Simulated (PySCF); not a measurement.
GaH3O2Se, SMILES [OH][Ga]([OH])[SeH]. Atoms are numbered in the order given.

```xyz
7

Ga     0.0026     0.7559     0.0000
O      1.4334     1.8146     0.0000
H      2.2836     1.3642     0.0000
O     -1.5768     1.5677     0.0000
H     -1.5021     2.5285     0.0000
Se     0.0502    -1.5532     0.0000
H     -1.4212    -1.5763     0.0000
```
Charge 0, spin multiplicity 1.

Geometry optimised at PBE0-D3(BJ)/def2-SVP. Other conformers were not sampled.

Method: PBE/def2-TZVP run with PySCF.

ESP charges are fitted to the potential on shells at 1.4 to 2.0 van der Waals radii. Atomic charges (e):

```csv
atom,ESP fit,Mulliken,Löwdin,IAO,meta-Löwdin
Ga1,0.64,0.49,-0.20,0.87,0.78
O2,-0.68,-0.49,-0.18,-0.73,-0.68
H3,0.41,0.31,0.17,0.36,0.34
O4,-0.71,-0.49,-0.17,-0.73,-0.68
H5,0.45,0.31,0.17,0.36,0.34
Se6,-0.28,-0.27,0.13,-0.21,-0.20
H7,0.17,0.15,0.08,0.09,0.10
```
